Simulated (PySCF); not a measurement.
**Relativistic effects on the NMR shieldings of In(SMe2)Cl3, C2H6Cl3InS**

Geometry:
| atom | x (Å) | y (Å) | z (Å) |
| --- | --- | --- | --- |
| In1 | 0.656 | 0.721 | -1.817 |
| S2 | 0.387 | 0.617 | 0.799 |
| C3 | 0.874 | -1.106 | 1.041 |
| C4 | -1.418 | 0.509 | 0.826 |
| H5 | 0.369 | -1.744 | 0.302 |
| H6 | 0.638 | -1.412 | 2.068 |
| H7 | 1.960 | -1.145 | 0.880 |
| H8 | -1.757 | -0.251 | 0.108 |
| H9 | -1.755 | 0.279 | 1.846 |
| H10 | -1.789 | 1.497 | 0.521 |
| Cl11 | 2.972 | 0.530 | -2.098 |
| Cl12 | -0.524 | 2.705 | -2.215 |
| Cl13 | -0.583 | -1.252 | -2.237 |

Level of theory for the GIAO shieldings: PBE0/pcSseg-1 (x2c-TZVPall-2c with s functions decontracted on In), gas phase, finite nuclei, structure from PBE0-D3(BJ)/def2-SVP (PySCF integrals, density fitting).

Equivalent atoms are averaged.

Isotropic shieldings, scalar-relativistic X2C:
```tsv
atoms	σ (ppm)
In1	3034
C3/C4	162.8
H5/H6/H7/H8/H9/H10	28.80
```

Problem. What does spin–orbit coupling add to each value?

Solution. 
```
             atoms  place against the nearest atom past Zn  spin change  σ, full (ppm)
               In1                                  itself         +889           3923
             C3/C4                            2 bonds away         +1.5          164.3
H5/H6/H7/H8/H9/H10                            3 bonds away        -0.02          28.79
```

Spin change: spin–orbit X2C less spin-free X2C; at a heavy nucleus it also holds the spin-dependent field terms, which shield all compounds of the element alike (a few ppm at F already). Among H and C the largest spin change is at C3/C4 (2 bonds away): shielded by 1.5 ppm, so its chemical shift falls against a spin-free estimate.

Problem. How much does spin–orbit coupling lower the total energy, and what happens to the HOMO–LUMO gap?

Solution. With screened-nuclear spin–orbit coupling the energy falls by 19.7 eV, nearly all of it in the cores of the heavy atoms; the gap goes from 6.60 to 6.59 eV.

Of two timed runs behind this (inputs of 13 atoms), the shorter took 79 s of wall time and the longer 3.9 min, on one thread of Intel Xeon 6975P-C. The hosts were shared with other jobs, which can slow a run.
